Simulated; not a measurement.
C$_{2}$H$_{4}$F$_{2}$Si$_{2}$, SMILES `F[SiH](F)C#C[SiH3]`. Total charge 0; spin multiplicity 1.

```csv
atom,x (Å),y (Å),z (Å)
F1,1.300,-2.438,1.790
Si2,1.847,-1.258,0.889
F3,2.668,-1.906,-0.299
C4,0.449,-0.334,0.209
C5,-0.471,0.329,-0.225
Si6,-1.865,1.315,-0.886
H7,2.749,-0.422,1.693
H8,-2.724,0.432,-1.710
H9,-2.637,1.866,0.253
H10,-1.315,2.416,-1.713
```

(1) List the harmonic frequencies (cm⁻¹, unscaled) at PBE0-D4/def2-TZVP. (Best estimate.)

Answers

(1) Computed: 8, 68, 83, 216, 236, 302, 384, 387, 490, 675, 676, 813, 834, 837, 897, 931, 938, 938, 974, 2246, 2252, 2254, 2256, 2310.

Wall time of a run on this molecule: PBE0-D4/def2-TZVP vibrational analysis, 2.1 min. It ran on 4 threads of Arm Neoverse V2. Shared host; development build.
